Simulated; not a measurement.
Ionisation ladder of lutetium, from Lu XXIII to Lu XLIV. Each ion is in the ground configuration listed by NIST, and IE = E(next ion) - E(this ion). Calculated with a radial shooting solver on a logarithmic mesh with Libxc functionals: Dirac Kohn-Sham, relativistic LDA (MacDonald-Vosko exchange, VWN5 correlation), spin-unpolarised, spherical densities, finite nucleus; open shells fill j = l - 1/2 first; Fermi nuclear charge, rms radius 5.37 fm.

species         configuration  E (hartree)  IE, Delta-SCF (eV)  IE, NIST (eV)       kind  error (eV)
Lu XXIII        [Kr] 4d10 4f3  -14348.4492              622.80            630     theory        -7.2
Lu XXIV         [Kr] 4d10 4f2  -14325.5616              668.18            670     theory        -1.8
Lu XXV          [Kr] 4d10 4f1  -14301.0065              714.71            713     theory        +1.7
Lu XXVI             [Kr] 4d10  -14274.7414              941.19            941     theory        +0.2
Lu XXVII             [Kr] 4d9  -14240.1533              987.55            985     theory        +2.6
Lu XXVIII            [Kr] 4d8  -14203.8614              1034.5           1032     theory        +2.5
Lu XXIX              [Kr] 4d7  -14165.8427              1082.1           1081     theory        +1.1
Lu XXX               [Kr] 4d6  -14126.0745              1130.4           1130     theory        +0.4
Lu XXXI              [Kr] 4d5  -14084.5344              1179.2           1178     theory        +1.2
Lu XXXII             [Kr] 4d4  -14041.2004              1243.8           1242     theory        +1.8
Lu XXXIII            [Kr] 4d3  -13995.4923              1294.4           1292     theory        +2.4
Lu XXXIV             [Kr] 4d2  -13947.9236              1345.6           1345     theory        +0.6
Lu XXXV              [Kr] 4d1  -13898.4729              1397.4           1395     theory        +2.4
Lu XXXVI                 [Kr]  -13847.1194              1592.8           1591     theory        +1.8
Lu XXXVII   [Ar] 3d10 4s2 4p5  -13788.5861              1644.2           1641     theory        +3.2
Lu XXXVIII  [Ar] 3d10 4s2 4p4  -13728.1616              1696.0           1696     theory        0.0
Lu XXXIX    [Ar] 3d10 4s2 4p3  -13665.8345              1748.0           1747     theory        +1.0
Lu XL       [Ar] 3d10 4s2 4p2  -13601.5959              1880.9           1875     theory        +5.9
Lu XLI      [Ar] 3d10 4s2 4p1  -13532.4729              1935.7           1933     theory        +2.7
Lu XLII         [Ar] 3d10 4s2  -13461.3367              2076.8           2067     theory        +9.8
Lu XLIII        [Ar] 3d10 4s1  -13385.0170              2129.6           2126  semi-emp.        +4.1
Lu XLIV             [Ar] 3d10  -13306.7559              3587.4           3590     theory        -2.6

Reference values: NIST Atomic Spectra Database (exp. = measured, semi-emp. = semi-empirical, theory = theoretical value adopted there). Errors are taken from the NIST values before rounding. The ionisation energy per charge of the ion left behind rises most, in proportion, at Lu XLIV ([Ar] 3d10), from 49.525 to 81.532 eV. Spin polarisation and multiplet splitting are left out, so open shells lie too high by an amount that depends on their filling.

Beside tabulated values, note that spin-unpolarised runs miss the spin-polarisation part of the exchange energy of open shells.

Cost: 23 timed runs behind this took 0.06 to 0.11 s of wall time each (median 0.09 s), on one thread (processor not recorded).
